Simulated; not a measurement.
Results of a calculation; reference values are marked as such.
Task: The fermium ion Fm20+, configuration [Hg]. Level of theory: Dirac Kohn-Sham, PBE, spin-unpolarised, spherical densities, finite nucleus; Fermi nuclear charge, rms radius 5.89 fm (estimated from 0.836 A^(1/3) + 0.57 fm) (a radial shooting solver on a logarithmic mesh with Libxc functionals). Some entries of the table are withheld. Estimate them.

orbital,occ.,eigenvalue (eV),<1/r> (bohr^-1),<r> (bohr)
1s1/2,2,-142593.0,143.4,0.01201
2s1/2,2,-27883.75,37.02,0.04948
2p1/2,2,-27023.19,37.10,0.03951
2p3/2,4,-21177.74,25.12,0.05089
3s1/2,2,-7561.657,13.33,0.1294
3p1/2,2,-7158.643,13.26,(1)
3p3/2,4,-5782.066,10.08,(2)
3d3/2,4,-5146.894,9.978,(3)
3d5/2,6,-4882.454,9.397,(4)
4s1/2,2,-2345.101,5.730,0.2787
4p1/2,2,-2156.887,5.627,0.2754
4p3/2,4,-1781.258,4.538,0.3139
4d3/2,4,-1483.861,4.368,0.3073
4d5/2,6,-1416.963,4.163,0.3182
4f5/2,6,-1026.197,3.932,0.3000
4f7/2,8,-1007.476,3.855,0.3051
5s1/2,2,-869.4668,2.653,0.5572
5p1/2,2,-790.0466,2.554,0.5705
5p3/2,4,-686.1492,2.158,0.6401
5d3/2,4,(5),1.987,0.6784
5d5/2,6,(6),1.915,0.6981
6s1/2,2,-424.9474,1.385,1.020
6p1/2,0,-391.8147,1.323,1.062
6p3/2,0,-356.5272,1.170,1.163
7s1/2,0,-255.9170,0.8571,1.640

Result: 
(1) 3p1/2 <r> (bohr): 0.1208
(2) 3p3/2 <r> (bohr): 0.1411
(3) 3d3/2 <r> (bohr): 0.1211
(4) 3d5/2 <r> (bohr): 0.1269
(5) 5d3/2 eigenvalue (eV): -566.1896
(6) 5d5/2 eigenvalue (eV): -549.2195

The calculation behind this needed 0.19 s (wall time) on one thread (processor not recorded).
